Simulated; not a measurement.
Family: H-ended zinc-blende GaAs [110] rods of face-fused cages. All species are isolated molecules in the gas phase. Each species was relaxed from one start; no search for lower structures was made at this level.

Method: the program with PBE-D3(BJ)/def2-SVP.

| species | dipole moment (D) | HOMO (eV) | HOMO–LUMO gap (eV) |
|---|---|---|---|
| As7Ga7H20 rod of 2 cages | 10.69 | -5.78 | 3.64 |
| As11Ga11H28 rod of 4 cages | 21.32 | -5.25 | 2.57 |
| As15Ga15H36 rod of 6 cages | 33.16 | -4.92 | 1.84 |
